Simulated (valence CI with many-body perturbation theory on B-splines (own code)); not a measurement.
Energy levels of Pa LXXXVII

Calculated by valence CI with perturbative core correlation (CI+MBPT): three valence electrons over a frozen Dirac-Fock core [He], a basis of 11 s, 11 p, 10 d, 8 f, 5 g, 2 h functions for each j, with the one-electron correlation potential Σ1 (screened to all orders), the two-electron term Σ2, the three-electron term Σ3, Breit, model QED; selected single and double excitations, second order for the rest, scaled by the run's own slope (own B-spline code, finite nucleus).

The last digits are not significant, and no measured levels were compared; by estimate large intervals hold to a few tenths of a per cent, small ones and those within an open d or f shell to about a per cent.

Levels 136 to 180 of 203, with energies above the lowest level, (2s^2 2p1/2) J=1/2. "Leading %" is the weight of the configuration and term that name the level; weights of strongly mixed levels are sums over their largest components and can fall short, so below about 35 % the name and the second component can differ from the true leading terms, or belong to a minority configuration. In the jj column 3d3/2^4 stands for four electrons in 3d with j = 3/2. Lifetimes count E1, E2, E3, M1 and M2 decay at the calculated energies, and are blank where another channel may lead or the interval is too uncertain; long ones can be off by a factor of two.

```
No.  Configuration  Term    J  E (× 10³ cm⁻¹)  Leading %  Lifetime  Second component              Leading jj
136         2s2p4f    ²G  9/2          198440         43   1.21 fs    31 % 2s2p4f ⁴G  2s 2p1/2 4f7/2 (100 %)
137         2s2p4f    ²F  7/2          198450         30   1.21 fs    30 % 2s2p4f ⁴D  2s 2p1/2 4f7/2 (100 %)
138         2s2p4f    ²D  5/2          198460         41   1.21 fs    27 % 2s2p4f ²F  2s 2p1/2 4f7/2 (100 %)
139          2p²4p   ²P°  3/2          200000         36   1.67 fs    19 % 2p²4p ⁴D°    2p1/2^2 4p3/2 (98 %)
140          2p²4d    ²D  3/2          200180         44   1.70 fs     31 % 2p²4d ⁴F    2p1/2^2 4d3/2 (98 %)
141          2p²4d    ²D  5/2          201180         38    598 as     17 % 2p²4d ⁴D    2p1/2^2 4d5/2 (99 %)
142          2p²4f   ²F°  5/2          201240         43   1.19 fs    29 % 2p²4f ⁴G°    2p1/2^2 4f5/2 (99 %)
143          2p²4f   ²F°  7/2          201700         38   1.23 fs    17 % 2p²4f ²G°    2p1/2^2 4f7/2 (99 %)
144          2p²3s    ⁴P  5/2          210010         66   2.19 fs     34 % 2p²3s ²D      2p3/2^2 3s (100 %)
145          2p²3s    ²P  3/2          210140         55    940 as     34 % 2p²3s ²D      2p3/2^2 3s (100 %)
146          2p²3s    ²S  1/2          210790         67   1.41 fs     22 % 2p²3s ⁴P      2p3/2^2 3s (100 %)
147          2p²3p   ⁴P°  3/2          210990         29    495 as    19 % 2p²3p ⁴S°   2p3/2^2 3p1/2 (100 %)
148          2p²3p   ²D°  5/2          210990         38    495 as    26 % 2p²3p ²F°   2p3/2^2 3p1/2 (100 %)
149          2p²3p   ²P°  1/2          211710         75    493 as    18 % 2p²3p ⁴D°   2p3/2^2 3p1/2 (100 %)
150          2s²5s    ²S  1/2          211780         98   2.91 fs                            2s^2 5s (98 %)
151          2s²5p   ²P°  1/2          211980         98   4.20 fs                         2s^2 5p1/2 (98 %)
152         2s2p5s   ⁴P°  1/2          213860         73   3.08 fs   27 % 2s2p5s ²P°     2s 2p1/2 5s (100 %)
153          2s²5p   ²P°  3/2          213910         96   7.92 fs                         2s^2 5p3/2 (96 %)
154          2s²5d    ²D  3/2          214030         98    930 as                         2s^2 5d3/2 (98 %)
155         2s2p5p    ⁴D  1/2          214030         62   2.52 fs    22 % 2s2p5p ²P  2s 2p1/2 5p1/2 (100 %)
156         2s2p5s   ⁴P°  3/2          214170         56   3.01 fs   42 % 2s2p5s ²P°      2s 2p1/2 5s (98 %)
157         2s2p5s   ²P°  1/2          214210         83   3.22 fs   17 % 2s2p5s ⁴P°     2s 2p1/2 5s (100 %)
158         2s2p5p    ⁴D  3/2          214340         38   2.37 fs    35 % 2s2p5p ²D   2s 2p1/2 5p1/2 (99 %)
159         2s2p5p    ⁴P  1/2          214400         38   3.14 fs    21 % 2s2p5p ²P  2s 2p1/2 5p1/2 (100 %)
160          2s²5d    ²D  5/2          214530         99   1.16 fs                         2s^2 5d5/2 (99 %)
161          2s²5f   ²F°  5/2          214590         98   2.19 fs                         2s^2 5f5/2 (98 %)
162          2s²5f   ²F°  7/2          214820         99   2.31 fs                         2s^2 5f7/2 (99 %)
163          2s²5g    ²G  7/2          214830         99   3.94 fs                         2s^2 5g7/2 (99 %)
164          2s²5g    ²G  9/2          214960         99   4.03 fs                         2s^2 5g9/2 (99 %)
165         2s2p5p    ⁴P  3/2          215980         29   4.15 fs    27 % 2s2p5p ⁴D  2s 2p1/2 5p3/2 (100 %)
166         2s2p5d   ⁴F°  3/2          216080         53   1.61 fs   16 % 2s2p5d ²D°  2s 2p1/2 5d3/2 (100 %)
167         2s2p5p    ²D  5/2          216310         43   8.30 fs    40 % 2s2p5p ⁴D  2s 2p1/2 5p3/2 (100 %)
168         2s2p5p    ²P  1/2          216310         45   2.16 fs    21 % 2s2p5p ²S  2s 2p1/2 5p3/2 (100 %)
169         2s2p5p    ²D  3/2          216310         37   2.95 fs    26 % 2s2p5p ²P  2s 2p1/2 5p3/2 (100 %)
170         2s2p5d   ⁴F°  5/2          216390         38   2.72 fs   37 % 2s2p5d ²F°  2s 2p1/2 5d3/2 (100 %)
171         2s2p5d   ²D°  3/2          216410         28   1.02 fs   22 % 2s2p5d ⁴F°  2s 2p1/2 5d3/2 (100 %)
172         2s2p5d   ⁴D°  1/2          216420         51    777 as   43 % 2s2p5d ²P°  2s 2p1/2 5d3/2 (100 %)
173         2s2p5d   ⁴D°  5/2          216590         26   1.17 fs   25 % 2s2p5d ²F°  2s 2p1/2 5d5/2 (100 %)
174         2s2p5f    ⁴G  5/2          216640         43   2.24 fs    19 % 2s2p5f ⁴F  2s 2p1/2 5f5/2 (100 %)
175         2s2p5f    ⁴F  7/2          216870         26   2.33 fs    24 % 2s2p5f ⁴D  2s 2p1/2 5f7/2 (100 %)
176         2s2p5g   ⁴H°  7/2          216880         41   3.94 fs   20 % 2s2p5g ⁴G°  2s 2p1/2 5g7/2 (100 %)
177         2s2p5d   ²F°  7/2          216910         43   1.17 fs   34 % 2s2p5d ⁴F°  2s 2p1/2 5d5/2 (100 %)
178         2s2p5d   ²F°  5/2          216920         33   1.17 fs   29 % 2s2p5d ²D°  2s 2p1/2 5d5/2 (100 %)
179         2s2p5d   ²P°  3/2          216920         39   1.17 fs   29 % 2s2p5d ²D°  2s 2p1/2 5d5/2 (100 %)
180         2s2p5f    ²G  7/2          216960         42   2.27 fs    30 % 2s2p5f ⁴G  2s 2p1/2 5f5/2 (100 %)
```

Run time: the calculation behind this took 60 s of wall time on one thread of AMD EPYC 7R43 (Zen 3). The host was shared with other jobs, which can slow a run.
